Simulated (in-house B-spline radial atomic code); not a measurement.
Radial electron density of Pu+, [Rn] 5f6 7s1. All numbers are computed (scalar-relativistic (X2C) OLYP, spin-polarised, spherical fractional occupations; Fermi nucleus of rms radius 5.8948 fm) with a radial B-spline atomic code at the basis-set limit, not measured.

One-electron X2C: radii and densities carry no picture-change correction, so inner-shell <1/r> comes out high (for 1s by about 2 % at Z = 33, 5 % at 54, 10 % at 75, 30 % at 118) and <r> low.

Columns: r (bohr), 4πr²n(r) (electrons per bohr), bar.

```
0.000213    7.246 ##
0.000269    9.673 ##
 0.00034     12.8 ###
 0.00043    16.82 ####
0.000544    21.95 #####
0.000688    28.42 #######
 0.00087    36.49 #########
  0.0011    46.41 ###########
 0.00139    58.31 ##############
 0.00176    72.36 #################
 0.00222    87.89 #####################
 0.00281    104.7 #########################
 0.00356    121.2 #############################
  0.0045    135.3 ################################
 0.00569    144.7 ##################################
 0.00719    147.1 ###################################
  0.0091    141.7 ##################################
  0.0115    130.9 ###############################
  0.0145      121 #############################
  0.0184    120.8 #############################
  0.0233    136.9 #################################
  0.0294    163.9 #######################################
  0.0372    184.6 ############################################
   0.047    180.1 ###########################################
  0.0595    156.2 #####################################
  0.0752    146.3 ###################################
  0.0951    166.6 ########################################
    0.12    178.5 ###########################################
   0.152    145.7 ###################################
   0.192    111.8 ###########################
   0.243    122.2 #############################
   0.307      127 ##############################
   0.389    86.59 #####################
   0.492    50.27 ############
   0.622    42.29 ##########
   0.786    35.27 ########
   0.994     22.9 #####
    1.26    14.83 ####
    1.59    10.05 ##
    2.01    5.519 #
    2.54    2.313 #
    3.21   0.9103 
    4.07   0.3908 
    5.14   0.1461 
     6.5   0.0379 
    8.22  0.00559 
    10.4 0.0003508 
    13.1 7.996e-06
```

On this grid the curve has 4 maxima, near 0.00719, 0.0372, 0.12, 0.307 bohr.

The 5f up radial function P(r) = rR(r), positive near the nucleus:

| r (bohr) | P |
| --- | --- |
| 0.0184 | 0.001233 |
| 0.0294 | 0.005936 |
| 0.047 | 0.02545 |
| 0.0752 | 0.09099 |
| 0.12 | 0.2447 |
| 0.192 | 0.4312 |
| 0.307 | 0.3425 |
| 0.492 | -0.2391 |
| 0.786 | -0.8266 |
| 1.26 | -0.8387 |
| 2.01 | -0.4882 |
| 3.21 | -0.1857 |
| 5.14 | -0.04319 |
| 8.22 | -0.004762 |

Run time: the run behind this took 0.86 s on one thread (processor not recorded).
